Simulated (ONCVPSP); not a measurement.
## Pseudopotential generation for Ta: ONCV, PBEsol, scalar-relativistic.

ONCVPSP 4.0.1 input, shortened (lines: element, Z, core and valence counts, functional; n l f; lmax; l rc ep ncon nbas qcut; lloc lpopt rc5 dvloc0; l nproj debl; icmod fcfact rcfact), PBEsol, scalar-relativistic:

```
  Ta 73.00   10    5  -116133      upf
    1    0    2.00
    2    0    2.00
    2    1    6.00
    3    0    2.00
    3    1    6.00
    3    2   10.00
    4    0    2.00
    4    1    6.00
    4    2   10.00
    4    3   14.00
    5    0    2.00
    5    1    6.00
    5    2    3.00
    6    0    1.50
    6    1    0.50
    2
    0    1.55    0.00    4    8    9.80
    1    2.25    0.00    5    8    6.10
    2    2.45    0.00    4    8    5.20
    4    5    1.05    4.00
    0    2    1.00
    1    2    2.60
    2    2    1.20
    0    0.00    0.00
```

All-electron outer shells of the reference configuration (PBEsol, scalar-relativistic, ld1.x):

```csv
shell,level (eV),outermost node (bohr),outermost maximum (bohr)
4d,-222.82,0.22,0.46
5s,-73.82,0.54,0.98
5p,-40.20,0.58,1.13
4f,-25.52,–,0.44
6s,-5.98,1.32,2.74
5d,-4.29,0.65,1.58
6p,-1.75,1.59,3.80
```

Q: Is a potential produced?

A: No. ONCVPSP 4.0.1 stopped with "ERROR pspot: first pseudo wave function has node, program will stop": the optimised pseudo-wave of the first projector has a node, so the radial equation cannot be inverted for a potential. It happened in the s channel.

Run time: the ONCVPSP run behind this lasted 0.26 s of wall time on one thread (processor not recorded).
